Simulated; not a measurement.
Rf, configuration [Rn] 5f13.5 6d2 7s2 7p0.5 (fractional occupations, a model configuration).

Method: Dirac Kohn-Sham, PBEsol, spin-unpolarised, spherical densities, finite nucleus; open shells fill j = l - 1/2 first; Fermi nuclear charge, rms radius 5.95 fm (estimated from 0.836 A^(1/3) + 0.57 fm); computed with a radial shooting solver on a logarithmic mesh with Libxc functionals.

Energy parts (eV):
total: -1053185.66
kinetic: 1396904.77
electron-nucleus: -2818569.64
Hartree: 384711.25
exchange-correlation: -16232.05

Orbitals (lengths in bohr, moments of r in powers of bohr; <r^-3> diverges for s and p1/2):
orbital,occ.,eigenvalue (eV),<1/r>,<r^-3>,<r>
1s1/2,2,-157076.4,155.7,-,0.01125
2s1/2,2,-30819.53,40.67,-,0.04626
2p1/2,2,-29912.92,40.86,-,0.03663
2p3/2,4,-22725.10,26.31,55690,0.04864
3s1/2,2,-8075.283,14.52,-,0.1214
3p1/2,2,-7644.612,14.48,-,0.1130
3p3/2,4,-5936.556,10.61,14600,0.1344
3d3/2,4,-5259.878,10.51,2631,0.1151
3d5/2,6,-4942.479,9.847,1863,0.1211
4s1/2,2,-2202.127,6.222,-,0.2613
4p1/2,2,-1997.723,6.125,-,0.2576
4p3/2,4,-1525.860,4.801,4119,0.2978
4d3/2,4,-1204.591,4.631,715.4,0.2904
4d5/2,6,-1122.934,4.396,490.5,0.3016
4f5/2,6,-699.5858,4.168,129.6,0.2826
4f7/2,8,-676.3793,4.080,119.1,0.2880
5s1/2,2,-524.0148,2.847,-,0.5258
5p1/2,2,-437.0144,2.739,-,0.5388
5p3/2,4,-310.1896,2.225,1099,0.6220
5d3/2,4,-183.0385,2.009,166.4,0.6723
5d5/2,6,-164.4862,1.912,111.5,0.6998
5f5/2,6,-21.8622,1.439,17.83,0.9192
5f7/2,7.5,-18.8203,1.396,15.87,0.9478
6s1/2,2,-79.1697,1.197,-,1.139
6p1/2,2,-51.8486,1.076,-,1.252
6p3/2,4,-30.9329,0.8506,165.9,1.524
6d3/2,2,-3.7089,0.5282,9.995,2.479
6d5/2,0,-2.6810,0.4786,5.787,2.742
7s1/2,2,-6.4176,0.3951,-,3.193
7p1/2,0.5,-2.3177,0.2957,-,4.251
7p3/2,0,-1.1422,0.2260,8.687,5.549

The highest occupied level is 7p1/2 at -2.318 eV. The configuration is held as typed, so some empty levels lie below it. Summed over all electrons, <r^2> = 91.34 bohr^2, which gives a Langevin (diamagnetic) susceptibility term of -72.3 x 10^-6 cm^3/mol.

The calculation behind this needed 0.26 s of wall time on one thread (processor not recorded).
